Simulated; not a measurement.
Hf3+, configuration [Xe] 4f14 5d1. All-electron calculation, scalar-relativistic Kohn-Sham, revPBE, spin-polarised, spherical densities, finite nucleus; open shells are filled with parallel spins first (spin-orbit coupling, left out, can overturn this in heavy ions); Fermi nuclear charge, rms radius 5.347 fm. Program: a radial shooting solver on a logarithmic mesh with Libxc functionals.

Local quantities along the radius. ELF = 1/(1 + alpha^2) is the electron localisation function; alpha = (tau - tau_W)/tau_unif compares the Pauli kinetic energy density with that of the uniform gas (summed over spins). tau is taken from the large components.

```
   r/bohr * ELF (the largest magnitude, 0.999, reaches the edge; | marks zero)
0.0009302 |                                                      *
 0.001251 |                                                      *
 0.001668 |                                                      *
 0.002225 |                                                      *
 0.002967 |                                                      *
 0.003989 |                                                      *
 0.005321 |                                                      *
 0.007097 |                                                      *
 0.009541 |                                                     *
  0.01273 |                                                 *
  0.01697 |                                      *
  0.02264 |                      *
  0.03044 |                  *
  0.04059 |                              *
  0.05414 |                                        *
  0.07279 |                                  *
  0.09709 |                   *
   0.1295 |                         *
   0.1727 |                                       *
   0.2322 |                            *
   0.3097 |              *
   0.4131 |                                   *
   0.5554 |                                    *
   0.7407 |                     *
   0.9879 |                     *
    1.318 |                                *
    1.772 |                        *
    2.363 |      *
    3.151 |*
    4.237 *
    5.651 *
```

On this mesh the ELF has minima near r = 0.026, 0.11, 0.31, 0.86 bohr, which separate the shells, and maxima near 0.054 (0.74), 0.17 (0.72), 0.48 (0.71), 1.3 (0.59).

Self-consistent cycle (total energy in hartree, residual of the potential): 1: -15043.98898, 2e+01; 2: -15069.46268, 8e+00; 3: -15074.38838, 2e+00; 4: -15074.07594, 2e+00; 5: -15074.88628, 3e-01; 6: -15074.90101, 1e-01; 7: -15074.90273, 6e-02; 8: -15074.90343, 1e-02; 9: -15074.90346, 1e-03; 10: -15074.90346, 1e-04; 11: -15074.90346, 7e-05; 12: -15074.90346, 6e-07; 13: -15074.90346, 7e-08; 14: -15074.90346, 4e-08; 15: -15074.90346, 2e-08; 16: -15074.90346, 2e-08; 17: -15074.90346, 3e-09.

Timing: the calculation behind this needed 0.29 s on one thread of Arm Neoverse V2. The host was shared with other jobs, which can slow a run.
